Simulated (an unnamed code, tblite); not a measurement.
Spin states of the cluster B4C⁺ (the lowest doublet isomer of a short search), each relaxed with PBE0-D4/def2-SVP in the unnamed code. Electronic energies in the gas phase.

The xTB rows come from tblite. HSE06 is defined as in plane-wave codes, on full-range PBE exchange. Correlated methods freeze 5 core orbitals. The structure comes from a short search, and lower isomers may exist.

Doublet geometry (C2v within 0.1 Å):

Cartesian coordinates in Å:
```
B 1.2354 -0.9631 0.0570
B -0.4990 1.0784 -0.0937
B -1.5629 -0.1011 0.0640
B 1.0190 0.6108 -0.0978
C -0.1924 -0.6249 0.0706
```

Quartet geometry (Cs within 0.1 Å):

```xyz
5

B    -0.477   -1.417   -0.651
B    -0.255    0.984    0.658
B     1.477    0.820   -0.044
B    -1.133   -0.257    0.249
C     0.389   -0.130   -0.212
```

⟨S²⟩: doublet 0.92 at PBE0-D4/def2-TZVP (pure 0.75), quartet 3.78 at PBE0-D4/def2-TZVP (pure 3.75).

Run but left out: HF/STO-3G, HF/def2-TZVP, HF/def2-TZVPP, PBE-QIDH/def2-TZVP, MP2/def2-TZVP, MP2/def2-TZVPP, CCSD/def2-TZVPP, CCSD(T)/def2-TZVPP (doublet: ⟨S²⟩ 1.15 to 1.53, where a pure state has 0.75).

Only these spin states were relaxed.

```json
{"level": "PBE-D4/def2-TZVP", "quartet − doublet (kcal/mol)": "47.1", "lowest of these": "doublet", "remarks": "spin-contaminated (⟨S²⟩ 0.84) (doublet)"}
{"level": "BLYP-D4/def2-TZVP", "quartet − doublet (kcal/mol)": "49.5", "lowest of these": "doublet", "remarks": "–"}
{"level": "r2SCANh-D4/def2-TZVP", "quartet − doublet (kcal/mol)": "39.0", "lowest of these": "doublet", "remarks": "spin-contaminated (⟨S²⟩ 0.97) (doublet)"}
{"level": "PBE0-D4/def2-TZVP", "quartet − doublet (kcal/mol)": "42.2", "lowest of these": "doublet", "remarks": "spin-contaminated (⟨S²⟩ 0.92) (doublet)"}
{"level": "ωB97M-V/def2-TZVP", "quartet − doublet (kcal/mol)": "47.5", "lowest of these": "doublet", "remarks": "spin-contaminated (⟨S²⟩ 0.89) (doublet)"}
```

(1) Estimate the rows for GFN1-xTB, GFN2-xTB, r2SCAN-D4/def2-TZVP, HSE06-D4/def2-TZVP, RPA@PBE/def2-TZVP.

Answers

(1) 
```json
{"level": "GFN1-xTB", "quartet − doublet (kcal/mol)": "64.1", "lowest of these": "doublet", "remarks": "–"}
{"level": "GFN2-xTB", "quartet − doublet (kcal/mol)": "58.5", "lowest of these": "doublet", "remarks": "–"}
{"level": "r2SCAN-D4/def2-TZVP", "quartet − doublet (kcal/mol)": "40.1", "lowest of these": "doublet", "remarks": "spin-contaminated (⟨S²⟩ 0.95) (doublet)"}
{"level": "HSE06-D4/def2-TZVP", "quartet − doublet (kcal/mol)": "42.5", "lowest of these": "doublet", "remarks": "spin-contaminated (⟨S²⟩ 0.92) (doublet)"}
{"level": "RPA@PBE/def2-TZVP", "quartet − doublet (kcal/mol)": "47.0", "lowest of these": "doublet", "remarks": "spin-contaminated (⟨S²⟩ 0.84) (doublet)"}
```

The xTB methods have no term that favours high spin, so they put low spin too low.

Timing (inputs of 5 atoms), wall time on Arm Neoverse V2, for example: BLYP-D4/def2-TZVP single point in the unnamed code (2 runs), 1.8 s each on 4 threads; PBE0-D4/def2-TZVP single point in the unnamed code (2 runs), 1.9 s each on 4 threads; r2SCAN-D4/def2-TZVP single point in the unnamed code (2 runs), 3.2 to 3.3 s each on 4 threads; wB97M-V/def2-TZVP single point in the unnamed code (2 runs), 5.5 to 6 s each on 4 threads; PBE0-D4/def2-SVP relaxation in the unnamed code (2 runs), 6 to 17 s each on 4 threads. Each time covers all that its run computed. The hosts were shared with other jobs. The unnamed code was a development build.
